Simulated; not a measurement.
Calculated with an electronic-structure code (gas phase, PBE0-D4/def2-TZVP geometries, no zero-point term in ΔE). CCSD(T)/CBS is the MP2 limit (def2-TZVPP, def2-QZVPP) plus CCSD(T) − MP2 in def2-TZVPP, frozen cores. One conformer a species, not always the lowest.

`COB(N)O` + `COC(O)(F)F` → `COB(O)O` + `COC(N)(F)F`  (formal exchange of groups at a B–N bond)

`COB(N)O`:

Cartesian coordinates in Å:
```
C 0.221 1.534 -0.321
O -0.333 0.679 0.643
B -0.287 -0.687 0.486
N 0.305 -1.322 -0.625
O -0.848 -1.463 1.468
H -0.263 1.410 -1.297
H 0.068 2.563 0.008
H 1.298 1.367 -0.438
H 0.738 -0.839 -1.388
H 0.318 -2.322 -0.703
H -1.217 -0.921 2.168
```

`COC(O)(F)F`:

Z-matrix (Å, degrees):
```
C
O 1 1.423
H 1 1.087 2 105.8
H 1 1.091 2 110.9 3 -119.0
H 1 1.092 2 110.7 3 118.7
C 2 1.353 1 115.9 3 -177.4
F 6 1.362 2 110.3 1 -55.9
O 6 1.346 2 110.2 1 -178.7
F 6 1.345 2 112.1 1 60.7
H 8 0.963 6 107.9 2 29.5
```

`COB(O)O`:

Z-matrix (Å, degrees):
```
C
O 1 1.413
H 1 1.090 2 107.6
H 1 1.093 2 111.2 3 119.5
H 1 1.093 2 111.2 3 -119.5
B 2 1.361 1 120.2 3 -180.0
O 6 1.366 2 120.6 1 0.0
O 6 1.368 2 119.6 1 -180.0
H 7 0.959 6 111.8 2 180.0
H 8 0.960 6 111.8 2 0.0
```

`COC(N)(F)F`:

Cartesian coordinates in Å:
```
C 0.511 1.561 0.138
O -0.450 0.514 0.065
C 0.048 -0.746 -0.075
N -0.952 -1.729 -0.140
F 0.809 -0.817 -1.198
F 0.878 -1.030 0.962
H -0.059 2.481 0.247
H 1.108 1.606 -0.775
H 1.165 1.431 1.002
H -1.505 -1.715 0.707
H -1.553 -1.557 -0.935
```

```
             level  ΔE (eV)
SCS-MP2/def2-TZVPP    -0.35
CCSD(T)/def2-TZVPP    -0.34
```

What does CCSD(T)/CBS give? (An estimate is asked.)

The calculation gave: -0.34 eV. The listed levels differ from it by -0.01, 0.00 eV.

Largest T1 diagnostic among the species: 0.012.

CCSD(T)/CBS has its own doubt, a few kJ/mol and more with outer-core shells, so smaller differences from it don't rank the levels.

Wall-clock times of runs on species here (10 to 11 atoms): PBE0-D4/def2-TZVPP single point (4 runs), 1.5 to 2.9 s each; MP2/def2-QZVPP single point (4 runs), 12 to 28 s each; PBE0-D4/def2-TZVP relaxation (4 runs), 19 to 59 s each; PBE0-D4/def2-TZVP vibrational analysis (3 runs), 72 s to 2.5 min each; CCSD(T)/def2-TZVPP single point (4 runs), 78 s to 3.3 min each. They ran on 4 threads of Arm Neoverse V2 or Intel Xeon Platinum 8259CL (where recorded). Some hosts were shared, so the times are rough. The program was a development build.
